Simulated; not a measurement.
Reactions of CH7AlClNSi, SMILES `[AlH2][NH][SiH2]CCl`.

Computed with an electronic-structure code on PBE0-D4/def2-TZVP structures; ΔE is electronic, products minus reactants. CBS: MP2 limit from def2 TZ/QZ plus the TZ coupled-cluster correction, frozen cores. This one scheme is used for every species. Functionals use def2-TZVPP. One conformer a species, not always the lowest. Close contacts that the SMILES don't draw, and that count in the energies: Cl···Al 2.61 Å in `[AlH2][NH][SiH2]CCl`.

| reaction | ωB97X-V (kJ/mol) | PBE0-D4 (kJ/mol) | CCSD/CBS(def2) (kJ/mol) | CCSD(T)/CBS(def2) (kJ/mol) |
| --- | --- | --- | --- | --- |
| `[AlH2][NH][SiH2]CCl` + H₂S → `S[SiH2]CCl` + `[NH2][AlH2]` | 11 | 9 | 9 | 11 |
| `[AlH2][NH][SiH2]CCl` + H₂O → `O[SiH2]CCl` + `[NH2][AlH2]` | -26 | -17 | -25 | -21 |
| `[AlH2][NH][SiH2]CCl` → `[NH2][AlH][CH]([SiH3])Cl` | 63 | 61 | 61 | 61 |
| `[AlH2][NH][SiH2]CCl` + `C=N` → `N=CCCl` + `[AlH2][NH][SiH3]` | 24 | 27 | 25 | 28 |
| `[AlH2][NH][SiH2]CCl` + `CN([SiH3])C=O` → `O=C[N]([AlH2])[SiH3]` + `CN[SiH2]CCl` | 36 | 40 | 32 | 36 |
| `[AlH2][NH][SiH2]CCl` + `N[SiH2]O[SiH3]` → `[AlH2][NH][SiH2]O[SiH3]` + `N[SiH2]CCl` | 13 | 16 | 9 | 12 |

Largest T1 diagnostic: 0.015, for `O=C[N]([AlH2])[SiH3]`.

Wall times of runs on species here (3 to 13 atoms): PBE0-D4/def2-TZVPP single point (16 runs), 0.2 to 5.5 s each; PBE0-D4/def2-TZVP vibrational analysis (13 runs), 0.8 s to 2.5 min each. They ran on 2 to 4 threads of various Arm Neoverse and Intel Xeon processors (where recorded). Some hosts were shared, so the times are rough. The program was a development build.
